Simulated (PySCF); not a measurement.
**Question.** Write Cartesian coordinates for Mo(CO)6, `[O+]#[C-]->[Mo](<-[C-]#[O+])(<-[C-]#[O+])(<-[C-]#[O+])(<-[C-]#[O+])<-[C-]#[O+]` as optimised with PBE0-D3(BJ)/def2-SVP. (Singlet state.)

**Answer.** 
```
atom  x, y, z in Å
Mo1    0.0008    0.0000    0.0005
C2    -0.0108   -0.0014    2.0533
O3    -0.0195   -0.0005    3.1946
C4     0.0076    0.0066   -2.0522
O5     0.0095    0.0125   -3.1935
C6     2.0537    0.0070    0.0067
O7     3.1950    0.0087    0.0075
C8    -2.0518   -0.0121   -0.0117
O9    -3.1930   -0.0207   -0.0204
C10   -0.0078    2.0528    0.0057
O11   -0.0124    3.1940    0.0096
C12    0.0112   -2.0528   -0.0005
O13    0.0176   -3.1940    0.0005
```

Orientation and origin are arbitrary. Atoms count from 1 in this order. Mo1 (molybdenum bonded to 6 C) is octahedral (the three widest angles are 179.9°, 179.8° and 179.8°, the others run from 89.9° to 90.2°). All 6 C–O bonds measure 1.141 Å. All 6 C–Mo bonds measure 2.053 Å.

Bonds between heavy atoms (Å): Mo1–C2 2.053, Mo1–C4 2.053, Mo1–C6 2.053, Mo1–C8 2.053, Mo1–C10 2.053, Mo1–C12 2.053, C2–O3 1.141, C4–O5 1.141, C6–O7 1.141, C8–O9 1.141, C10–O11 1.141, C12–O13 1.141.

Method: PBE0-D3(BJ)/def2-SVP geometry optimisation, gas phase, def2 core potentials past Kr (PySCF).

Point group: Oh (every atom within 0.08 Å of its image). Not checked by PBE0-D3(BJ)/def2-SVP frequencies.

The run took 3.1 min of wall time on an Arm Neoverse V1 with one thread, no GPU (shared host), and the process peaked at 1.1 GiB of memory. This is the geometry optimisation.
